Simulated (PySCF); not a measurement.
C2H6Mg, charge -1, doublet, geometry from GFN2-xTB (such geometries of metal compounds can be far from the true shape) (a state made from the parent by changing its charge; the spin is typed, not shown lowest); PBE0/6-31+G*, IEF-PCM(methanol) (PySCF).

PySCF was given this input:
```python
from pyscf import gto, scf, dft, solvent

mol = gto.Mole()
mol.atom = '''
    Mg    0.00211931   -0.01949695   -0.00098003
    C     1.74695470    0.27314699   -1.43757597
    H     2.52799728   -0.50820480   -1.36262751
    H     2.29075889    1.22704339   -1.29420422
    H     1.45494491    0.27531077   -2.50569386
    C    -1.74931075   -0.25147212    1.43866547
    H    -2.34550126   -1.17069720    1.27823628
    H    -2.48643464    0.57310768    1.38469012
    H    -1.45306062   -0.29264558    2.50482251
'''
mol.basis = '6-31+g*'
mol.charge = -1
mol.spin = 1
mol.verbose = 4
mol.build()

mf = dft.UKS(mol)
mf.xc = 'pbe0'
mf = mf.PCM()
mf.with_solvent.method = 'IEF-PCM'
mf.with_solvent.eps = 32.613
mf.kernel()
```

The log (banner, timings and long lists left out):

```
PySCF version 2.14.0

[INPUT] verbose = 4
[INPUT] num. atoms = 9
[INPUT] num. electrons = 31
[INPUT] charge = -1
[INPUT] spin (= nelec alpha-beta = 2S) = 1
[INPUT] symmetry False subgroup None
[INPUT] Mole.unit = angstrom
[INPUT] Symbol           X                Y                Z      unit          X                Y                Z       unit  Magmom
[...]
nuclear repulsion = 74.297691687442
number of shells = 38
number of NR pGTOs = 141
number of NR cGTOs = 70
basis = 6-31+g*
ecp = {}

******** <class 'pyscf.solvent._attach_solvent.PCMUKS'> ********
method = PCMUKS
initial guess = minao
damping factor = 0
level_shift factor = 0
DIIS = <class 'pyscf.scf.diis.CDIIS'>
diis_start_cycle = 1
diis_space = 8
diis_damp = 0
SCF conv_tol = 1e-09
SCF conv_tol_grad = None
SCF max_cycles = 50
direct_scf = True
direct_scf_tol = 1e-13
number electrons alpha = 16  beta = 15
XC library pyscf.dft.libxc version 7.1.2
    S. Lehtola, C. Steigemann, M. J. T. Oliveira, and M. A. L. Marques,  SoftwareX 7, 1–5 (2018)
XC functionals = pbe0
    C. Adamo and V. Barone,  J. Chem. Phys. 110, 6158 (1999)
    M. Ernzerhof and G. E. Scuseria,  J. Chem. Phys. 110, 5029 (1999)
radial grids:
    Treutler-Ahlrichs [JCP 102, 346 (1995); DOI:10.1063/1.469408] (M4) radial grids

becke partition: Becke, JCP 88, 2547 (1988); DOI:10.1063/1.454033
pruning grids: <function nwchem_prune>
grids dens level: 3
symmetrized grids: False
atomic radii adjust function: <function treutler_atomic_radii_adjust>
small_rho_cutoff = 0
******** <class 'pyscf.solvent.pcm.PCM'> (In testing) ********

WARN: PCM is an experimental feature. It is still in testing.
Features and APIs may be changed in the future.

lebedev_order = 29 (302 grids per sphere)
eps = 32.613
frozen = False
Set gradient conv threshold to 3.16228e-05
tot grids = 105664
PCM E_diel = -0.00118634271708892
Solvent Energy = -0.00118634271708892
init E= -279.341053714178

PCM E_diel = -0.0791039135604188
Solvent Energy = -0.0791039135604188
cycle= 1 E= -279.577655450421  delta_E= -0.237  |g|= 0.439  |ddm|= 2.24
PCM E_diel = -0.0466587722530649
Solvent Energy = -0.0466587722530649
cycle= 2 E= -279.464759662363  delta_E= 0.113  |g|= 0.602  |ddm|= 2.57
PCM E_diel = -0.0637963835422703
Solvent Energy = -0.0637963835422703
cycle= 3 E= -279.696892979781  delta_E= -0.232  |g|= 0.0135  |ddm|= 1.32
PCM E_diel = -0.0627990427904281
Solvent Energy = -0.0627990427904281
cycle= 4 E= -279.697215251653  delta_E= -0.000322  |g|= 0.00321  |ddm|= 0.207
PCM E_diel = -0.0628229974232199
Solvent Energy = -0.0628229974232199
cycle= 5 E= -279.697357144031  delta_E= -0.000142  |g|= 0.00263  |ddm|= 0.0793
PCM E_diel = -0.062978415475719
Solvent Energy = -0.062978415475719
cycle= 6 E= -279.697464969581  delta_E= -0.000108  |g|= 0.00281  |ddm|= 0.0556
PCM E_diel = -0.0624591464475956
Solvent Energy = -0.0624591464475956
cycle= 7 E= -279.697112545793  delta_E= 0.000352  |g|= 0.00165  |ddm|= 0.224
PCM E_diel = -0.0625415540915665
Solvent Energy = -0.0625415540915665
cycle= 8 E= -279.696990886533  delta_E= 0.000122  |g|= 0.000875  |ddm|= 0.213
PCM E_diel = -0.0624996910176375
Solvent Energy = -0.0624996910176375
cycle= 9 E= -279.696992354647  delta_E= -1.47e-06  |g|= 0.000418  |ddm|= 0.0401
PCM E_diel = -0.0624354246357081
Solvent Energy = -0.0624354246357081
cycle= 10 E= -279.696993121273  delta_E= -7.67e-07  |g|= 0.000191  |ddm|= 0.0511
PCM E_diel = -0.0624591174410745
Solvent Energy = -0.0624591174410745
cycle= 11 E= -279.696992875059  delta_E= 2.46e-07  |g|= 8.98e-05  |ddm|= 0.0156
PCM E_diel = -0.0624497658470337
Solvent Energy = -0.0624497658470337
cycle= 12 E= -279.6969929002  delta_E= -2.51e-08  |g|= 2.02e-05  |ddm|= 0.00598
PCM E_diel = -0.0624476044377103
Solvent Energy = -0.0624476044377103
cycle= 13 E= -279.696992906598  delta_E= -6.4e-09  |g|= 1.63e-05  |ddm|= 0.000737
PCM E_diel = -0.0624469973150928
Solvent Energy = -0.0624469973150928
cycle= 14 E= -279.696992910996  delta_E= -4.4e-09  |g|= 1.82e-05  |ddm|= 0.000387
PCM E_diel = -0.0624471993312583
Solvent Energy = -0.0624471993312583
cycle= 15 E= -279.696992894448  delta_E= 1.65e-08  |g|= 6.83e-06  |ddm|= 0.00178
PCM E_diel = -0.06244669872383
Solvent Energy = -0.06244669872383
cycle= 16 E= -279.696992892431  delta_E= 2.02e-09  |g|= 1.56e-06  |ddm|= 0.000838
PCM E_diel = -0.0624465458128711
Solvent Energy = -0.0624465458128711
cycle= 17 E= -279.696992892407  delta_E= 2.32e-11  |g|= 6.38e-07  |ddm|= 9.36e-05
PCM E_diel = -0.0624465002315845
Solvent Energy = -0.0624465002315845
Extra cycle  E= -279.696992892415  delta_E= -7.33e-12  |g|= 6.6e-07  |ddm|= 1.9e-05
converged SCF energy = -279.696992892415  <S^2> = 0.7515118  2S+1 = 2.0015112
```
